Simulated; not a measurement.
Values are calculated unless marked as measured or tabulated.
Species: Dy3+. Configuration: [Kr] 4d10 4f10 5s2 5p5 (not the ground configuration). Level of theory: Dirac Kohn-Sham, OLYP, spin-unpolarised, spherical densities, point nucleus; open shells fill j = l - 1/2 first (a radial shooting solver on a logarithmic mesh with Libxc functionals).

Spin-orbit splittings of the eigenvalues, e(l+1/2) - e(l-1/2), with zeta = 2 splitting/(2l+1) and mean radii in bohr:

2p: occ. 6; splitting (eV) 800.1; zeta (eV) 533.4; <r> j=l-1/2 0.07437; <r> j=l+1/2 0.08143
3p: occ. 6; splitting (eV) 166.3; zeta (eV) 110.9; <r> j=l-1/2 0.2237; <r> j=l+1/2 0.2371
3d: occ. 10; splitting (eV) 36.37; zeta (eV) 14.55; <r> j=l-1/2 0.2095; <r> j=l+1/2 0.2136
4p: occ. 6; splitting (eV) 37.15; zeta (eV) 24.77; <r> j=l-1/2 0.5404; <r> j=l+1/2 0.5711
4d: occ. 10; splitting (eV) 6.730; zeta (eV) 2.692; <r> j=l-1/2 0.6036; <r> j=l+1/2 0.6145
4f: occ. 10; splitting (eV) 0.9027; zeta (eV) 0.2579; <r> j=l-1/2 0.8307; <r> j=l+1/2 0.8446
5p: occ. 5; splitting (eV) 5.034; zeta (eV) 3.356; <r> j=l-1/2 1.430; <r> j=l+1/2 1.521

The run behind this needed 0.22 s of wall time on one thread (processor not recorded).
